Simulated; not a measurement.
Reactions of C3H5Cl, SMILES `C=CCCl`.

Calculated with an electronic-structure code (gas phase, PBE0-D4/def2-TZVP geometries, no zero-point term in ΔE). CBS: MP2 limit from def2 TZ/QZ plus the TZ coupled-cluster correction, frozen cores. This one scheme is used for every species. DFT in def2-TZVPP. One conformer a species, not always the lowest.

| reaction | PBE0-D4 (kJ/mol) | CCSD/CBS(def2) (kJ/mol) | ωB97X-V (kJ/mol) |
| --- | --- | --- | --- |
| `C=CCCl` + `BN` → `BNCC=C` + HCl | 3 | 2 | 3 |
| `C=CCCl` + `CBO` → `C=COBC` + `CCl` | 45 | 50 | 42 |
| `C=CCCl` + `[CH3][AlH][Cl]` → `C=C[CH2][AlH][Cl]` + `CCl` | -4 | 9 | 3 |
| `C=CCCl` + `O=CO` → `C=CCOC=O` + HCl | 18 | 15 | 13 |
| `C=CCCl` + `FC1O[SiH2]1` → `FC1(CCl)O[SiH2]1` + ethylene | -4 | -5 | -6 |

(1) Give the CCSD(T)/CBS values in the same order. (Best estimate.)

Largest T1 diagnostic: 0.016, for `O=CO`.

Answers

(1) The program gave: 2, 50, 6, 15, -6 kJ/mol.

Wall-clock times of runs on species here: PBE0-D4/def2-TZVP vibrational analysis (12 runs), 1.5 s to 2.8 min each. They ran on 2 to 4 threads of various AMD EPYC and Arm Neoverse processors (where recorded). Some shared hosts; development build.
